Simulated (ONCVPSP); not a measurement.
## Plane-wave convergence, ONCV potential for lithium

Li, optimised norm-conserving Vanderbilt (ONCV), made with ONCVPSP 4.0.1 (PW91, scalar-relativistic). Core none, reference 1s2 2p1. Waves: 1s: rc 0.40 bohr, ncon 4, nbas 9, qcut 19.2 1/bohr, 2 projectors, debl 4 Ha; 2p: rc 4.00 bohr, ncon 4, nbas 7, qcut 1.8 1/bohr, 1 projector; d scattering state at 0.33 Ha: rc 3.00 bohr, ncon 4, nbas 7, qcut 3.2 1/bohr, 2 projectors, debl 0.4 Ha. Local part: polynomial inside 0.30 bohr (lpopt 5, dvloc0 -1 Ha). Core correction: none.

Problem. For each optimised wave give the share of its norm inside rc, the residual kinetic energy above qcut (Ha) and the cutoffs (Ha) for errors of 10, 1, 0.1 and 0.01 mHa per electron.

Solution.

```
         wave  norm inside rc  residual KE  10 mHa  1 mHa  0.1 mHa  0.01 mHa
           1s           0.361      4.8e-04   116.3  165.6    608.4    1453.4
s projector 2           0.028      5.8e-05    65.1  122.2    173.3     336.4
           2p           0.403      8.5e-04     0.7    1.6      6.4       8.8
d projector 1           0.296      1.9e-05     1.3    1.9      4.5       5.7
d projector 2           0.324      9.5e-05     1.8    3.4      5.1       8.0
```

The occupied waves need 166 Ha and 608 Ha for 1 and 0.1 mHa. Note: ghosts flagged at negative energy: d at -4.8 eV; no localised positive-energy state flagged. A true bound ghost makes a file unfit for plane-wave use. 4 of 4 tests not solved or not reliable.

The ONCVPSP run behind this took 3.9 s (wall time) on one thread (processor not recorded).
